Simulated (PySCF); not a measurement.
**Which determinant of ZnAt⁺ lies lowest?**

Unrestricted PBE0; PySCF, scalar-relativistic core potentials, basis sets Zn def2-SVP, At def2-SVP with ECP60. Outer shells of the fragments: Zn 3d10 4s2; At+ 5d10 6s2 6p4.

Followed along the bond (rough minima from three points):

```
2Ms+1  unpaired  ⟨S²⟩ at the start  R at minimum (Å)  Te (eV)
    1      none               0.00              2.49     0.00
    3  σ ↑, π ↑               2.00  none in the scan   ≤ 0.93
    1  σ ↑, π ↓               1.00  none in the scan   ≤ 1.02
```

Solutions found at the starting distance of 2.715 Å, counted from the lowest of them; the search is not exhaustive and high or unbound solutions are not listed, so other states can lie among these:

| 2Ms+1 | unpaired | term | E (eV) | ⟨S²⟩ | ⟨Lz²⟩ | μ (D) |
| --- | --- | --- | --- | --- | --- | --- |
| 1 | none | ¹Σ⁺ | 0.00 | 0.00 | 0.00 | -8.46 |
| 3 | σ ↑, π ↑ | ³Π | 0.78 | 2.00 | 1.00 | -3.64 |
| 1 | σ ↑, π ↓ | mixed | 0.87 | 1.00 | 1.00 | -3.73 |
| 3 | σ ↑↑ | ³Σ⁺ | 2.55 | 2.00 | 0.00 | -5.55 |
| 3 | π ↑↑ | ³Σ⁻ | 4.44 | 2.00 | 0.00 | 2.69 |
| 1 | π ↑↓ | mixed | 4.85 | 1.00 | 2.01 | 2.64 |
| 3 | π ↑↑ | mixed | 5.48 | 2.01 | 2.01 | -3.88 |
| 1 | π ↑↓ | mixed | 5.59 | 1.04 | 2.01 | -3.75 |
| 3 | π ↑↑ | mixed | 5.62 | 2.01 | 2.01 | -3.87 |
| 1 | none | mixed | 6.00 | 0.00 | 2.00 | 2.49 |
| 3 | σ ↑, π ↑ | ³Π | 7.15 | 2.00 | 1.00 | -5.07 |

A term symbol is given only where ⟨S²⟩ and ⟨Lz²⟩ are close to those of a pure state; real π, δ and φ orbitals otherwise mix terms. A positive dipole points towards At; it is taken about the centre of mass and depends on that origin.

Spin–orbit coupling is left out, which matters for elements this heavy, above all for dissociation energies. Counting both spins, an empty level lies below a filled one in some of these solutions, because spin and occupation are held.

The PySCF run behind this (2 atoms in its input) took 18 s (wall time) on one thread (processor not recorded).
